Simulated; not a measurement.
Isolated molecules relaxed with PBE0-D4/def2-TZVP; ΔE leaves out vibrations. CCSD(T)/CBS is the MP2 limit (def2-TZVPP, def2-QZVPP) plus CCSD(T) − MP2 in def2-TZVPP, frozen cores. Functionals use def2-TZVPP. B3LYP here is the variant with VWN-RPA as its local correlation; programs differ in this. HSE06 is defined as in plane-wave codes. Each species was taken in one conformer, which may not be the lowest.

Reaction (isomerisation): `C/C=C1\N[SiH2]1` → `NC1=C[SiH2]C1`

```
             level  ΔE (kJ/mol)  difference from CCSD(T)/CBS
       LDA (SPW92)        -87.9                         -4.3
            PBE-D4        -79.2                          4.4
         revPBE-D4        -78.1                          5.5
           BLYP-D4        -67.3                         16.3
         r2SCAN-D4        -80.6                          3.0
            B97M-V        -81.2                          2.4
          B3LYP-D4        -76.5                          7.1
        r2SCAN0-D4        -88.8                         -5.2
          HSE06-D4        -89.3                         -5.7
          BHLYP-D4        -87.2                         -3.6
      CAM-B3LYP-D4        -81.2                          2.4
           ωB97X-V        -87.8                         -4.2
           ωB97M-V        -87.2                         -3.6
            B2PLYP        -78.6                          5.0
          PBE-QIDH        -94.0                        -10.4
               PBE        -77.7                          5.9
            revPBE        -74.1                          9.5
              BLYP        -63.8                         19.8
            r2SCAN        -80.5                          3.1
              PBE0        -88.3                         -4.7
             B3LYP        -74.0                          9.6
           r2SCANh        -83.8                         -0.2
           r2SCAN0        -88.6                         -5.0
             HSE06        -88.2                         -4.6
             BHLYP        -85.2                         -1.6
         CAM-B3LYP        -80.0                          3.6
           LC-ωPBE        -92.2                         -8.6
RPA@PBE/def2-TZVPP        -79.9                          3.7
       HF/def2-SVP       -101.4                        -17.8
      MP2/def2-SVP        -90.7                         -7.1
     CCSD/def2-SVP        -87.3                         -3.7
  CCSD(T)/def2-SVP        -85.4                         -1.8
     HF/def2-TZVPP        -93.0                         -9.4
    MP2/def2-TZVPP        -86.5                         -2.9
SCS-MP2/def2-TZVPP        -82.8                          0.8
    MP2/def2-QZVPP        -86.0                         -2.4
SCS-MP2/def2-QZVPP        -82.5                          1.1
      HF/CBS(def2)        -92.0                         -8.4
     MP2/CBS(def2)        -86.2                         -2.6
    CCSD/CBS(def2)        -85.4                         -1.8
       CCSD(T)/CBS        -83.6                            0
```

Largest T1 diagnostic among the species: 0.013.

From r2SCAN to r2SCAN0 (25 % exact exchange), in def2-TZVPP and without D4, ΔE moves by −8.1 kJ/mol. Leaving LDA and LC-ωPBE aside and taking each functional with its dispersion term where it has one, the values spread over 26.7 kJ/mol, from PBE-QIDH to BLYP-D4. LDA lies −10.2 kJ/mol from PBE without D4.

CCSD(T)/CBS has its own doubt, a few kJ/mol and more with outer-core shells, so smaller differences from it don't rank the levels.

Wall times of runs on species here (12 atoms): revPBE-D4/def2-TZVPP single point (2 runs), 1.8 to 2.1 s each; LC-wPBE/def2-TZVPP single point (2 runs), 2.1 to 2.7 s each; B3LYP-D4/def2-TZVPP single point (2 runs), 3.9 to 5 s each; r2SCAN-D4/def2-TZVPP single point (2 runs), 4.2 to 5.5 s each; MP2/def2-QZVPP single point (2 runs), 19 to 26 s each; PBE0-D4/def2-TZVP vibrational analysis (2 runs), 2.2 to 2.8 min each. They ran on 4 threads of Arm Neoverse V2. The hosts were shared with other jobs. The program was a development build.
